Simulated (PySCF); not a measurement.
Compound: Ga(TeMe2)Me3, C5H15GaTe.
SMILES: `C[Te](C)->[Ga]([CH3])([CH3])[CH3]`

Computed with TDDFT wB97X-D/def2-SVPD, vertical, gas phase, core orbitals frozen in the response, def2 core potentials past Kr in PySCF 2.14.0, density-fitted response routines. Isolated species at its PBE0-D3(BJ)/def2-SVP geometry, gas phase. Spin–orbit coupling is left out.

Question: What does the calculation give for the low-lying excited states?

Answer: 

```tsv
state	E (eV)	E (hartree)	f	|μ| (D)	main configurations (H = HOMO, L = LUMO)
S1	4.37	0.1605	0.0005	0.18	H→L (90%)
S2	5.54	0.2034	0.019	0.96	H→L+1 (68%), H→L+5 (15%), H→L+2 (13%)
S3	5.85	0.2151	0.025	1.06	H-2→L (63%), H-1→L (30%)
S4	5.90	0.2167	0.018	0.90	H-1→L (63%), H-2→L (30%)
S5	6.03	0.2216	0.234	3.20	H→L+2 (70%), H→L+1 (18%)
S6	6.43	0.2362	0.0095	0.62	H-2→L+1 (25%), H-1→L+1 (24%), H-2→L+3 (13%)
S7	6.48	0.2382	0.0009	0.20	H-1→L+1 (33%), H-2→L+1 (29%)
S8	6.71	0.2468	0.048	1.38	H-1→L+3 (44%), H-2→L+3 (23%), H-1→L+1 (9%)
S9	6.87	0.2526	0.048	1.35	H-2→L+3 (32%), H-2→L+1 (17%), H-1→L+3 (12%)
S10	6.97	0.2561	0.081	1.75	H→L+3 (51%), H-1→L+2 (8%)
S11	7.01	0.2575	0.047	1.33	H-3→L (49%), H→L+4 (21%), H→L+3 (10%)
S12	7.02	0.2582	0.029	1.05	H-2→L+2 (18%), H-1→L+2 (17%), H-2→L+6 (10%)
S13	7.10	0.2610	0.024	0.95	H-2→L+2 (24%), H-1→L+2 (23%), H-2→L+6 (9%)
S14	7.14	0.2623	0.081	1.73	H→L+4 (57%), H-3→L (23%)
S15	7.18	0.2640	0.020	0.85	H→L+5 (57%), H→L+3 (11%)
```

Triplets (Tamm–Dancoff): T1 3.96 eV, H→L (87%), H→L+4 (10%); T2 4.75 eV, H→L+1 (64%), H→L+5 (27%); T3 5.64 eV, H-1→L (40%), H-3→L (38%); T4 5.77 eV, H-2→L (65%), H-1→L (14%), H→L+2 (10%).

The lowest singlet comes at 284 nm (421 kJ/mol) in the ultraviolet; it is very weak; its leading configuration is HOMO→LUMO (90%). The strongest level in the table is S5 at 6.03 eV (206 nm, f = 0.234). Löwdin shares by element: HOMO tellurium 59%, carbon 12% or more, gallium 10% (atoms not listed hold the other 19%); LUMO tellurium 64%, carbon 20% or more (atoms not listed hold the other 16%). Orbital energies (eV): HOMO-3 -10.63, HOMO-2 -8.77, HOMO-1 -8.75, HOMO -8.37, LUMO 0.63, LUMO+1 1.16, LUMO+2 1.30. The listed states span 2.81 eV, and the widest gap between neighbours is 1.17 eV (S1 to S2). No computed singlet lies in the visible range (380 to 750 nm); the lowest, at 284 nm, stands 1.11 eV above its violet end (3.26 eV). The window holds the lowest 15 singlets.

Timing: the TDDFT wB97X-D/def2-SVPD run behind this (22 atoms in its input) took 2.8 min of wall time on one thread of Arm Neoverse V1, with a peak memory of 1.6 GiB. The host was shared, so the time is rough.
